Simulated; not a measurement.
Task: The mean radii <r> (bohr) of the occupied orbitals of an atom or ion are listed with their occupations. All-electron calculation, scalar-relativistic Kohn-Sham, LDA (Slater exchange, Perdew-Zunger correlation), spin-unpolarised, spherical densities, finite nucleus; Fermi nuclear charge, rms radius of each element as measured or else 0.836 A^(1/3) + 0.57 fm. Program: a radial shooting solver on a logarithmic mesh with Libxc functionals.

orbital  occ.       <r>
1s          2  0.009139
2s          2   0.03844
2p          6   0.03967
3s          2    0.1009
3p          6    0.1118
3d         10    0.1037
4s          2    0.2151
4p          6    0.2448
4d         10    0.2531
4f         14    0.2393
5s          2    0.4214
5p          6    0.4927
5d         10    0.5530
6s          2    0.8399
5f         14    0.6396
6p          6     1.045
6d          9     1.378
7s          2     1.897
7p          4     2.756
7d          1     7.409

Name the element and its charge.

Result: Z = 116, livermorium, charge 0: Lv in [Rn] 5f14 6d9 7s2 7p4 7d1. The 1s radius gives Z: for a bare nucleus <r> = (2 gamma + 1)/(2Z) with gamma = sqrt(1 - (Z/c)^2), 0.0089 bohr for Z = 116, and screening makes it slightly larger (0.009139 here). The occupations add up to 116, and the charge is Z minus that.

Timing: the calculation behind this needed 0.19 s (wall time) on one thread (processor not recorded).
